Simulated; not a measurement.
The same ligand exchange along the group B, Ga, In.

Isolated molecules relaxed with PBE0-D4/def2-TZVP; ΔE leaves out vibrations. CCSD(T)/CBS adds triple-zeta CCSD(T) − MP2 to the extrapolated MP2 energy (def2 sets, frozen cores). This one scheme is used for every species. DFT in def2-TZVPP. def2 core potentials past Kr. For Ga, In outer-core shells are correlated without core-valence functions, which leaves a few kJ/mol of doubt a bond. Scalar relativity is left out up to krypton. Each species was taken in one conformer, which may not be the lowest.

```json
{"reaction": "`BN(C)[SiH3]` + `OB(F)F` → `FB(F)O[SiH3]` + `BNC`", "RPA@PBE/def2-TZVPP (kcal/mol)": "-12.0", "MP2/CBS(def2) (kcal/mol)": "-11.7", "r2SCAN-D4 (kcal/mol)": "-12.8"}
{"reaction": "`C[N]([SiH3])[GaH2]` + `[OH][Ga]([F])[F]` → `[F][Ga]([F])[O][SiH3]` + `C[NH][GaH2]`", "RPA@PBE/def2-TZVPP (kcal/mol)": "-10.5", "MP2/CBS(def2) (kcal/mol)": "-9.9", "r2SCAN-D4 (kcal/mol)": "-10.7"}
{"reaction": "`C[N]([SiH3])[InH2]` + `[OH][In]([F])[F]` → `[F][In]([F])[O][SiH3]` + `C[NH][InH2]`", "RPA@PBE/def2-TZVPP (kcal/mol)": "-9.1", "MP2/CBS(def2) (kcal/mol)": "-8.3", "r2SCAN-D4 (kcal/mol)": "-9.1"}
```

Problem. Give the CCSD(T)/CBS values in the same order. (An estimate is asked.)

Solution. Computed: -12.2, -10.5, -9.0 kcal/mol.

Largest T1 diagnostic: 0.018, for `[OH][In]([F])[F]`.

Wall-clock times of runs on species here (5 to 12 atoms): PBE0-D4/def2-TZVPP single point (12 runs), 0.75 to 4.9 s each; CCSD(T)/def2-TZVPP single point (12 runs), 7 s to 11 min each. They ran on 2 to 4 threads of various Arm Neoverse and Intel Xeon processors (where recorded). Some hosts were shared, and the program was a development build.
